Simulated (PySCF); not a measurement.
C₄H₃NO, SMILES N#CC1=CCO1. Heavy atoms are numbered as in [N:1]#[C:2][C:3]1=[CH:4][CH2:5][O:6]1. Hydrogens are named by the atom that carries them.

Geometry: B3LYP-D3(BJ)/def2-SVP. This is a generated structure with no PubChem entry under its InChIKey; it may be hypothetical.

These are HF/pcSseg-1 run with PySCF values and carry that method's errors.

GIAO shieldings, no solvent; atoms alike by connectivity are averaged. δ = σ(ref) − σ: ¹⁵N against NH3 (σ = 267.3 ppm); ¹³C against TMS (σ = 192.6 ppm); ¹⁷O against H2O (σ = 333.0 ppm); ¹H against TMS (σ = 31.99 ppm), references at their B3LYP-D3(BJ)/def2-TZVP geometries, non-relativistic.

Computed chemical shifts:
| nucleus | atoms | count | δ (ppm) |
|---|---|---|---|
| ¹⁵N | N1 | 1 | 339.7 |
| ¹³C | C3 | 1 | 150.0 |
| ¹³C | C4 (CH) | 1 | 136.1 |
| ¹³C | C2 | 1 | 116.8 |
| ¹³C | C5 (CH2) | 1 | 75.1 |
| ¹⁷O | O6 | 1 | 123.3 |
| ¹H | H on C4 | 1 | 6.98 |
| ¹H | H on C5 | 2 | 5.29 |
